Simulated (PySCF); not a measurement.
ClLi, charge +1, doublet, at a GFN2-xTB geometry (such geometries of metal compounds can be far from the true shape) (a state made from the parent by changing its charge; the spin is typed, not shown lowest); PySCF with PBE0/aug-cc-pVDZ, TDA.

Starting point, a job that works:

Here is a job for PySCF.
```python
from pyscf import gto, scf, dft, tdscf

mol = gto.Mole()
mol.atom = '''
    Li   -0.000000   -0.000000   -1.950784
    Cl    0.000000    0.000000    0.344256
'''
mol.basis = 'aug-cc-pvdz'
mol.charge = 1
mol.spin = 1
mol.verbose = 4
mol.build()

mf = dft.UKS(mol)
mf.xc = 'pbe0'
mf.kernel()
td = mf.TDA()
td.nstates = 5
td.kernel()
td.analyze()
```

It converges to -467.27210 Eh.

Edit:
```diff
 td.nstates = 5
+td.max_cycle = 1
 td.kernel()
```

Q: What happens when this is run?

A: td.max_cycle is too small. The run doesn't converge: `TD-SCF states [0, 1, 2, 3, 4] not converged.`.

Edit:
```diff
 '''
-mol.basis = 'aug-cc-pvdz'
+mol.basis = 'sto-3g'
 mol.charge = 1
```

Q: Predict the outcome of the edited job.

A: A minimal basis was used for excited states. The run ends without an error and gives excitation energies of 0.80, 7.79, 8.33, 8.47, 9.05 eV, where the correct input gives 0.15, 0.85, 8.49, 8.93, 9.08 eV. The two lists do not pair up in order. The ground state is ²Π, and the 0.15 eV root only moves the hole to the other π orbital, so by symmetry it should lie at zero. That root is missing from the STO-3G list, whose 0.80 eV corresponds to the 0.85 eV state (hole in the σ orbital).

Edit:
```diff
 td.nstates = 5
+td.analyze()
 td.kernel()
-td.analyze()
```

Q: What happens when this is run?

A: td.analyze() was called ahead of td.kernel(). The run stops with an error: `TypeError: unsupported operand type(s) for *: 'NoneType' and 'float'`.
